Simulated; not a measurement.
Results of a calculation; reference values are marked as such.
Numerical settings for neutral roentgenium, [Rn] 5f14 6d10 7s1. Code: a radial shooting solver on a logarithmic mesh with Libxc functionals. Model: Dirac Kohn-Sham, LDA (Slater exchange, Perdew-Wang correlation), spin-unpolarised, spherical densities, finite nucleus; Fermi nuclear charge, rms radius 6.05 fm (estimated from 0.836 A^(1/3) + 0.57 fm). The defaults (mesh step 0.008 in ln r, mesh end at 40 bohr or more with all orbitals vanishing there, Anderson mixing 0.5 over 9 steps, residual threshold near 1e-9 with the energy settled to 1e-9 hartree or 1e-11 of itself, here a cap of 85 iterations) give E = -46175.186 hartree and 6d5/2 at -5.684 eV in 16 iterations. Times are rough (one thread of a shared host). Changes against that run (0 stands for a change within the tolerance of the run):

setting,iterations,converged,E (mhartree),e(6d5/2) (meV),CPU (s)
mesh step in ln r 0.08,2,no,diverged,-,0.02
mesh step in ln r 0.03,16,yes,+0.0576,0,0.06
mesh step in ln r 0.2,4,no,diverged,-,0.01
mesh end (bohr) 3,14,level above zero,+2.29e+03,+1.78e+04,0.14
mesh end (bohr) 400,16,yes,0,0,0.2
residual threshold 1e-05,11,yes,0,-0.164,0.16
residual threshold 0.01,8,yes,+0.0276,+52.7,0.13
mixing 1.5,16,yes,0,0,0.21
"linear mixing, mixing 0.05",85,no,+0.346,-50.3,0.92
"linear mixing, mixing 0.2",85,no,0,0,0.75
mixing history 20,19,yes,0,0,0.22
iteration cap 5,5,no,+0.8,-299,0.09

Settled on a wrong energy, with an occupied level pushed above zero by the early mesh end: mesh end (bohr) 3 (+2.29 hartree). Apart from these: no run marked as converged misses the energy by more than 1 mhartree. A mesh that ends early acts as a hard wall.

Hardware for the timed runs behind this: one thread of Arm Neoverse V2. The machines were shared with other jobs.
